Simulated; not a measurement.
Reactions of C$_{3}$H$_{9}$ClSi, SMILES `CC([SiH3])CCl`.

Calculated with an electronic-structure code (gas phase, PBE0-D4/def2-TZVP geometries, no zero-point term in ΔE). CCSD(T)/CBS is the MP2 limit (def2-TZVPP, def2-QZVPP) plus CCSD(T) − MP2 in def2-TZVPP, frozen cores. This one scheme is used for every species. def2 core potentials past Kr. For Br, Ga, I outer-core shells are correlated without core-valence functions, which leaves a few kJ/mol of doubt a bond. Scalar relativity is left out up to krypton. Each species was taken in one conformer, which may not be the lowest.

Q: Order these by ΔE at CCSD(T)/CBS, lowest first. (An estimate is asked.)
A. `CC([SiH3])CCl` + `[OH][Ga]([Br])[Br]` → `[SiH3][O][Ga]([Br])[Br]` + `CCCCl`
B. `CC([SiH3])CCl` + `CB(C)S` → `CB(S)C[SiH3]` + `CCCCl`
C. `CC([SiH3])CCl` + `CC(=N)O` → `C/C(O)=N\[SiH3]` + `CCCCl`
D. `CC([SiH3])CCl` + `[OH][Al]([Cl])[Br]` → `[SiH3][O][Al]([Cl])[Br]` + `CCCCl`
E. `CC([SiH3])CCl` + `Cl[SiH2]I` → `ClC[SiH](Cl)I` + `CC[SiH3]`
F. `CC([SiH3])CCl` + H₂O → `CC(O)[SiH3]` + `CCl`
G. `CC([SiH3])CCl` + `C=C[SiH3]` → `C=C([SiH3])CCl` + `CC[SiH3]`

A: D (-28.4 kcal/mol), A (-26.3 kcal/mol), C (-13.3 kcal/mol), E (-7.7 kcal/mol), B (-4.9 kcal/mol), G (-0.8 kcal/mol), F (+16.4 kcal/mol).

Largest T1 diagnostic: 0.013, for `C/C(O)=N\[SiH3]`.

Wall times of runs on species here: PBE0-D4/def2-TZVP vibrational analysis (14 runs), 0.8 s to 3.3 min each. They ran on 2 to 4 threads of various AMD EPYC, Arm Neoverse and Intel Xeon processors (where recorded), plus one NVIDIA H100 GPU for one of the runs. Some shared hosts and GPUs; development build.
